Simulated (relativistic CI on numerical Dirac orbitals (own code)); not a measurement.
**One change at a time: Bk⁷⁶⁺**

Base calculation: Dirac-Coulomb-Breit CI, KLI orbitals optimised for each configuration, model QED (radiative potential, 1s self-energy scaled to tabulated hydrogen-like ionisation energies), unscaled Slater integrals.

Configuration list (outside the closed core [Ne]): 3s²3p⁶3d³, 3s²3p⁵3d⁴, 3s3p⁶3d⁴, 3s²3p⁶3d²4s, 3s²3p⁶3d²4p, 3s²3p⁶3d²4d, 3s²3p⁵3d³4s, 3s²3p⁶3d²4f, 3s²3p⁵3d³4p, 3s²3p⁶3d4s4p, 3s3p⁶3d³4s, 3p⁶3d⁵, 3p⁵3d⁶, 3p⁵3d⁵4s, 3s²3p⁶3d4s², 3s²3p⁶4s²4p, 3s²3p⁶4s²4d, 3p⁶3d⁴4s, 3p⁵3d⁴4s². Double excitations out of closed p, d and f shells are left out; levels of such configurations are missing from the list, as are those of other unlisted configurations, and high levels can miss mixing partners. These lack a partner that the ground configuration has and come out too high: 3s²3p⁵3d³4p.

Variants: (1) Breit term removed; (2) configuration mixing switched off. Shifts of the energy above 3s²3p⁶3d³ ²D3/2, in eV, for the lowest level and the first level of each name with at least 55 % of one term (blank where a level changes its place among those of its configuration and J or its character, or is not in the variant):

| Level | Base | Δ(1) | Δ(2) |
| --- | --- | --- | --- |
| 3s²3p⁶3d³ ²D3/2 | 0.000 | 0.000 | 0.000 |
| 3s²3p⁶3d³ ⁴F5/2 | 250.088 | +5.365 | -0.180 |
| 3s²3p⁶3d³ ⁴F7/2 | 511.822 | +11.165 | -0.310 |
| 3s²3p⁶3d³ ²H11/2 | 530.301 | +15.608 | -0.475 |
| 3s²3p⁶3d³ ²F7/2 | 545.137 | +12.384 | -0.023 |
| 3s²3p⁵3d⁴ ²K°15/2 | 926.375 | +22.465 | -1.130 |
| 3s²3p⁵3d⁴ ²I°13/2 | 941.253 | +20.372 | -1.106 |

At this charge energies of transitions that change n are usually good to better than 1 %, and those within a shell (Δn = 0) to a few per cent.

Ionisation energy from the two ground configurations alone: base 10071.7 eV; Breit term removed 10085.3 eV. The NIST ASD value (theoretical) is 10070 eV.

LS names give the leading component of a level, which can be under half, so a name can repeat, a term be missing and a line seem to break the LS rules.

Timing: 3 timed runs behind this took 1.5 to 2 s of wall time each, on one thread of Arm Neoverse N1. The hosts were shared, so the times are rough.
